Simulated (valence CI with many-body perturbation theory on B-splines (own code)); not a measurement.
Level structure of Ac XXVI

Method: relativistic CI+MBPT: four valence electrons over a frozen Dirac-Fock core [Kr] 4d10 4f14, radial functions for each j: 11 s, 11 p, 9 d, 7 f, 5 g, 2 h, 1 i, with the one-electron correlation potential Σ1, the two-electron term Σ2, the three-electron term Σ3, Breit, model QED; selected CI, second order for the rest (own B-spline code, finite nucleus).

No measured levels were compared; by estimate levels hold to about 250 cm⁻¹ or 0.2 % of their energy and the worst to 1 %, as in measured heavy ions of charge 2 to 7. The list stops below the first excitations out of the core.

Levels 1 to 7 of 7, with energies above the lowest level, (5s^2 5p1/2^2) J=0. "Leading %" is the weight of the configuration and term that name the level; weights of strongly mixed levels are sums over their largest components and can fall short. In the jj column 3d3/2^4 stands for four electrons in 3d with j = 3/2. Lifetimes count E1, E2, E3, M1 and M2 decay at the calculated energies, and are blank where another channel may lead or the interval is too uncertain; long ones can be off by a factor of two.

```
No.  Configuration  Term  J  E (cm⁻¹)  Leading %  Lifetime  Second component               Leading jj
  1         5s²5p²    ³P  0         0         70              30 % 5s²5p² ¹S      5s^2 5p1/2^2 (99 %)
  2         5s²5p²    ³P  1    418740         99   1.12 μs                    5s^2 5p1/2 5p3/2 (99 %)
  3         5s²5p²    ¹D  2    438260         63   12.9 μs    36 % 5s²5p² ³P  5s^2 5p1/2 5p3/2 (99 %)
  4         5s²5p²    ³P  2    872410         63    584 ns    36 % 5s²5p² ¹D      5s^2 5p3/2^2 (99 %)
  5          5s5p³   ³P°  2    899400         45   72.5 ps    32 % 5s5p³ ⁵S°  5s 5p1/2^2 5p3/2 (97 %)
  6         5s²5p²    ¹S  0    914960         70    460 ns    29 % 5s²5p² ³P      5s^2 5p3/2^2 (99 %)
  7          5s5p³   ³D°  1    963600         36   4.76 ps    25 % 5s5p³ ¹P°  5s 5p1/2^2 5p3/2 (95 %)
```

The ionisation energy to 5s²5p ²P°1/2 of the next ion comes out as 767.84 eV (NIST: 780 ± 40 eV (theoretical)). All 7 levels together are meant to be complete up to 1006400 cm⁻¹.

The run behind this needed 96 s on one thread of Intel Xeon Platinum 8581C (Emerald Rapids). The host was shared with other jobs.
